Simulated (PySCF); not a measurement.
Molecule: SMILES C[S+](C)CC(=O)O, [C$_{4}$H$_{9}$O$_{2}$S]+.

Cartesian coordinates in Å; atom numbers follow the order of the lines, from 1:
```xyz
16

C    -0.707    1.621    0.149
S    -0.713   -0.095    0.712
C    -2.073   -0.736   -0.301
C     0.694   -0.783   -0.228
C     1.934   -0.269    0.499
O     1.816    0.493    1.420
O     3.047   -0.743    0.005
H    -0.653    1.679   -0.933
H    -1.620    2.090    0.506
H     0.146    2.117    0.606
H    -2.114   -1.814   -0.184
H    -3.001   -0.311    0.071
H    -1.943   -0.477   -1.347
H     0.682   -0.464   -1.270
H     0.657   -1.872   -0.187
H     3.840   -0.426    0.473
```

Total charge +1.

Frames of a GFN2-xTB Langevin trajectory at 300 K; GIAO PBE0/pcSseg-1 shieldings in PySCF 2.14.0 with density-fitted response routines, gas phase, non-relativistic; equivalent atoms averaged within each frame.

References, each an isolated molecule treated in the same way: $^{13}$C (σ = 186.93 ppm) and $^{1}$H (σ = 31.72 ppm) against TMS; $^{33}$S (σ = 503.73 ppm) vs CS2; $^{17}$O (σ = 336.08 ppm) against H2O. The references are static minima.

How do the shifts (ppm) fluctuate along the trajectory?

## Answers


```
         time (fs)     C5    C4  C1/C3  S2     O6     O7   H16  H14/H15  H8/H9/H10/H11/H12/H13
               250  174.2  79.5   31.4  85  483.4  205.4  7.00     5.05                   2.97
               425  168.2  56.4   36.9  43  447.0  205.2  7.68     3.29                   2.81
               625  173.7  77.5   40.9  57  475.1  218.0  8.97     5.01                   3.71
               800  171.5  59.3   34.3  70  469.7  209.0  7.04     4.79                   3.07
              1000  171.3  67.3   34.0  68  503.0  215.4  8.24     3.76                   3.47
    mean of frames  171.8  68.0   35.5  65  475.6  210.6  7.79     4.38                   3.21
standard deviation    2.4  10.4    3.6  15   20.4    5.9  0.84     0.80                   0.37
```

5 frames give an uncertainty of the mean of about the standard deviation over 2.2 at best, since frames this close in time may not be independent; classical motion lacks zero-point vibration, and the reference would need the same averaging.

Time and hardware: 5 timed runs behind this (PBE0/pcSseg-1 NMR shielding; inputs of 16 atoms) took 16 to 18 s of wall time each (median 16 s), on one thread of Intel Xeon 6975P-C. The hosts were shared with other jobs, which can slow a run.
